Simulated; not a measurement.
**Which is lower?**

Two relaxed structures of CH5BOSi, closed shell (PBE0-D4/def2-TZVP; forces vanish, vibrations not checked).

A:

B1  (-0.237, 0.560, -1.010)
C2  (0.832, 0.736, 0.002)
O3  (1.333, -0.401, 0.625)
Si4  (-0.299, -0.804, 0.630)
H5  (-0.951, 1.436, -1.383)
H6  (1.109, 1.659, 0.516)
H7  (-0.607, -2.199, 0.251)
H8  (-0.249, -0.528, -1.552)
H9  (-0.930, -0.459, 1.921)
(Å)

B:

```tsv
atom	x (Å)	y (Å)	z (Å)
B1	0.3008	-0.2695	1.6316
C2	0.4941	0.4214	0.2962
O3	1.2505	-0.7786	0.8605
Si4	-0.5227	0.0675	-1.2290
H5	-1.3520	1.2683	-1.5160
H6	1.1309	1.3062	0.2738
H7	-1.4049	-1.1007	-0.9746
H8	0.3366	-0.2194	-2.4078
H9	-0.1645	-0.4757	2.6999
```

Computed with an electronic-structure code (basis: def2-TZVPP); correlated methods freeze the cores. B3LYP uses VWN-RPA correlation.

Question: Which structure is lower at CCSD(T), and by how much? (Judge from chemistry; the value comes from the calculation.)

Answer: The calculation gives: B, by 0.432 eV (electronic energy, against the other). By their contacts, A is CH₅BOSi ([BH2]1[CH]2[O][SiH2]12) and B is CH₅BOSi ([SiH3][CH]1[BH][O]1).

All methods give the same order:

```json
{"method": "PBE-D4", "E(B) − E(A) (eV)": "-0.253"}
{"method": "r2SCAN-D4", "E(B) − E(A) (eV)": "-0.301"}
{"method": "PBE0-D4", "E(B) − E(A) (eV)": "-0.318"}
{"method": "B3LYP-D4", "E(B) − E(A) (eV)": "-0.475"}
{"method": "wB97M-V", "E(B) − E(A) (eV)": "-0.424"}
{"method": "HF", "E(B) − E(A) (eV)": "-0.867"}
{"method": "MP2", "E(B) − E(A) (eV)": "-0.406"}
{"method": "CCSD", "E(B) − E(A) (eV)": "-0.516"}
{"method": "CCSD(T)", "E(B) − E(A) (eV)": "-0.432"}
```

No T1 diagnostic of these runs exceeds 0.016.

Labels in which every atom is bracketed show which atoms are joined, not bond orders.

For scale, one of the runs: CCSD(T)/def2-TZVPP, 205 basis functions, launched by `dft run in.yaml --threads 2 --pin off --events-out ev --progress --plain --max-ram 4352MiB`. Hardware: 2 CPU threads of an AMD EPYC 7R43, shared host. Wall time 63 s; peak host memory 2.6 GiB.
